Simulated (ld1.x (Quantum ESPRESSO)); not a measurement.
**Pseudopotential generation for phosphorus (P): PAW, LDA (PZ), non-relativistic.**

Input for ld1.x (Quantum ESPRESSO) 7.5:

```
&input
   title='P', zed=15., rel=0, dft='PZ', iswitch=3,
   config='[Ne] 3s2 3p1',
   nld=2, rlderiv=1.25, eminld=-16.0, emaxld=5.0, deld=0.04
 /
 &inputp
   pseudotype=3, lpaw=.true., tm=.true., lloc=-1, rcloc=1.05,
   nlcc=.true., rcore=0.55,
   which_augfun='PSQ', rmatch_augfun_nc=.true.,
   file_pseudopw='P.UPF', file_wfcaegen='ae.wfc', file_wfcncgen='nc.wfc', file_beta='beta', file_chi='chi', file_wfcusgen='us.wfc'
 /
4
2S  1  0   2.00   0.00  0.85  1.15  0.0
3S  2  0   2.00   0.00  0.85  1.15  0.0
2P  2  1   6.00   0.00  0.80  0.90  0.0
3P  3  1   1.00   0.00  0.80  0.90  0.0
 &test
   configts(1)='2s2 2p6 3s2 3p1'
 /
```

Command:

```bash
ld1.x < P.in > P.out
```

The program printed (shortened: banner, matrices, multipoles, cross overlaps and the repeated all-electron block are left out):

```
Program LD1 v.7.5
     --------------------------- All-electron run ----------------------------

     P

     atomic number is 15.00
     dft =PZ   lsd =0 sic =0 latt =0  beta=0.20 tr2=1.0E-14
     Exchange-correlation= PZ
                           (   1   1   0   0   0   0   0)
     mesh =1147 r(mesh) = 101.18493 a.u. xmin = -7.00 dx = 0.01250
     1 Ry =  13.60569312 eV

     n l     nl                  e(Ry)          e(Ha)          e(eV)
     1 0     1S 1( 2.00)      -153.9047       -76.9523     -2093.9795
     2 0     2S 1( 2.00)       -14.3866        -7.1933      -195.7394
     2 1     2P 1( 6.00)       -10.8863        -5.4432      -148.1161
     3 0     3S 1( 2.00)        -2.4932        -1.2466       -33.9214
     3 1     3P 1( 1.00)        -1.7938        -0.8969       -24.4062

     final scf error:  8.0E-15 reached in  16 iterations

     Etot =    -677.741116 Ry,    -338.870558 Ha,   -9221.137637 eV

     Ekin =     676.309392 Ry,     338.154696 Ha,    9201.658044 eV
     Encl =   -1594.410683 Ry,    -797.205341 Ha,  -21693.062463 eV
     Eh   =     282.694853 Ry,     141.347427 Ha,    3846.259422 eV
     Exc  =     -42.334678 Ry,     -21.167339 Ha,    -575.992640 eV

     normalization and overlap integrals

     s(1S/1S) =  1.000000  <r> =   0.1043  <r2> =    0.0146  r(max) =   0.0684
     s(2S/2S) =  1.000000  <r> =   0.5233  <r2> =    0.3264  r(max) =   0.4240
     s(2P/2P) =  1.000000  <r> =   0.4856  <r2> =    0.2960  r(max) =   0.3559
     s(3S/3S) =  1.000000  <r> =   1.7456  <r2> =    3.4971  r(max) =   1.5173
     s(3P/3P) =  1.000000  <r> =   1.9654  <r2> =    4.4883  r(max) =   1.6769

     ------------------------ End of All-electron run ------------------------

     --------------------- Generating PAW atomic setup --------------------

      Generating local potential from pseudized AE potential:
      Matching radius rcloc =   1.0500

      Local pseudo, rcloc= 1.043 Estimated cut-off energy=    21.31 Ry

      Computing core charge for nlcc:

       r > 0.55 : true rho core
       r < 0.55 : rho core = a sin(br)/r    a=   0.01  b=   5.29

      Integrated core pseudo-charge :   0.00
      Wfc-us  2S rcutus= 1.153  Estimated cut-off energy=    42.18 Ry
      Wfc-us  3S rcutus= 1.153  Estimated cut-off energy=    89.20 Ry
      Wfc-us  2P rcutus= 0.898  Estimated cut-off energy=   103.32 Ry
      Wfc-us  3P rcutus= 0.898  Estimated cut-off energy=   200.73 Ry

     Required augmentation: PSQ   radius:    1.150000

     Q pseudized with Bessel functions
     Expected ecutrho=     461.8151 due to l1=  1   l2=  1

     Estimated PAW energy = -264.398014 Ryd

     ------------------- End of pseudopotential generation -------------------

     Computing logarithmic derivative in   1.25009
     Computing logarithmic derivative in   1.25009
     Computing the partial wave expansion
     R is outside the sphere for l=    0 j= 0.00
     R is outside the sphere for l=    0 j= 0.00
     R is outside the sphere for l=    1 j= 0.00
     R is outside the sphere for l=    1 j= 0.00

     ---------------------- Testing the pseudopotential ----------------------

     P

     atomic number is 15.00   valence charge is 13.00
     dft = SLA  PZ   NOGX NOGC   lsd =0 sic =0 latt =0  beta=0.20 tr2=1.0E-14
     mesh =1147 r(mesh) = 101.18493 xmin = -7.00 dx = 0.01250

     n l     nl             e AE (Ry)        e PS (Ry)    De AE-PS (Ry)
     1 0     2S   1( 2.00)      -14.38658      -14.38658       -0.00000
     2 1     2P   1( 6.00)      -10.88633      -10.88633       -0.00000
     2 0     3S   1( 2.00)       -2.49318       -2.49318       -0.00000
     3 1     3P   1( 1.00)       -1.79382       -1.79382       -0.00000

     eps = 3.9E-17  iter =  3

     Etot =    -677.741116 Ry,    -338.870558 Ha,   -9221.137637 eV
     Etotps =  -264.398013 Ry,    -132.199007 Ha,   -3597.318230 eV

     Ekin =     254.555719 Ry,     127.277860 Ha,    3463.407001 eV
     Encl =    -631.087442 Ry,    -315.543721 Ha,   -8586.382070 eV
     Ehrt =     154.468388 Ry,      77.234194 Ha,    2101.649485 eV
     Ecxc =     -42.334679 Ry,     -21.167339 Ha,    -575.992645 eV
     (Ecc =      -0.000328 Ry,      -0.000164 Ha,      -0.004467 eV)

     ---------------------- End of pseudopotential test ----------------------
```

Generation and configuration tests took about 0.86 s on one core of a shared server CPU.

Transferability test of the new file with ld1.x, input:

```
&input
   title='P', zed=15., rel=0, dft='PZ', iswitch=2,
   config='[Ne] 3s2 3p1'
 /
 &test
   file_pseudo='P.UPF', nconf=10,
   configts(1)='2s2 2p6 3s2 3p1',
   configts(2)='2s2 2p6 3s2 3p3',
   configts(3)='2s2 2p6 3s2 3p2',
   configts(4)='2s2 2p6 3s2 3p0',
   configts(5)='2s2 2p6 3s2 3p3.3',
   configts(6)='2s2 2p6 3s2 3p2.5',
   configts(7)='2s2 2p6 3s1 3p0',
   configts(8)='2s2 2p6 3s0 3p5',
   configts(9)='2s2 2p6 3s2 3p1', lsdts(9)=1,
   configts(10)='2s2 2p6 3s2 3p3', lsdts(10)=1
 /
```

```bash
ld1.x < P.test.in > P.test.out
```

Pseudopotential blocks of its output, shortened (energy terms left out):

```
     ---------------------- Testing the pseudopotential ----------------------

     n l     nl             e AE (Ry)        e PS (Ry)    De AE-PS (Ry)
     1 0     2S   1( 2.00)      -14.38658      -14.38658       -0.00000
     2 1     2P   1( 6.00)      -10.88633      -10.88633       -0.00000
     2 0     3S   1( 2.00)       -2.49318       -2.49318       -0.00000
     3 1     3P   1( 1.00)       -1.79382       -1.79382       -0.00000

     eps = 4.0E-17  iter =  3

     Etot =    -677.741116 Ry,    -338.870558 Ha,   -9221.137637 eV
     Etotps =  -264.398013 Ry,    -132.199007 Ha,   -3597.318230 eV

     ---------------------- End of pseudopotential test ----------------------
```

The test run then stopped with an error in new_paw_hamiltonian: “negative rho”.
